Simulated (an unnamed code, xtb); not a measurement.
Final energies of C2H9NSi2 (drawn as N[C@@H]1C[SiH2][SiH2]1), multiplicity 1 in kcal/mol relative to the start "force-field geometry of the drawing", each level at its own relaxed geometry (xtb for GFN2-xTB, else the unnamed code in def2-TZVP; the unnamed code runs restricted). A star marks a level that ends at another structure (bonds, symmetry or shape) than PBE0. An optimiser finds the nearest stationary point, so a lower structure may exist.

The structure taken as zero, at PBE0/def2-TZVP:

```xyz
14

N     -1.4387     1.2003     0.9988
C     -0.5277     0.1404     0.6278
C      0.9621     0.4863     0.3267
Si     1.4134    -1.0472    -0.7134
Si    -0.8929    -0.8682    -0.9608
H     -1.1142     1.6941     1.8231
H     -1.5246     1.8817     0.2550
H     -0.5336    -0.6029     1.4368
H      1.5572     0.7145     1.2152
H      1.0058     1.3585    -0.3368
H      1.8689    -2.1947     0.1187
H      2.3794    -0.8420    -1.8249
H     -1.2673     0.0512    -2.0754
H     -1.8879    -1.9718    -0.8909
```
Charge 0, spin multiplicity 1.

| start | ends at PBE0 as | GFN2-xTB | PBE | PBE0 |
|---|---|---|---|---|
| torsions set: H6-N1-C2-Si5 = 0 deg | same bonds (C1); against the zero: another conformation, C–C–N–H torsions 70/172° against 58/62° | 0.9 | 0.8 | [?] |
| unrefined distance-geometry conformer 3 | same bonds (C1); against the zero: sorted bond angles differing by up to 8°; N–C–C–Si torsions 87° against 159° | 0.0* | 2.5 | 2.5 |
| force-field geometry of the drawing | same bonds (C1) | 0.0 | 0.0 | 0.0 |

Estimate the withheld PBE0 energies.


- torsions set: H6-N1-C2-Si5 = 0 deg, PBE0: 1.1

* unrefined distance-geometry conformer 3, GFN2-xTB: same bonds (C1); against PBE0: another conformation, N–C–C–Si torsions 141° against 87°.
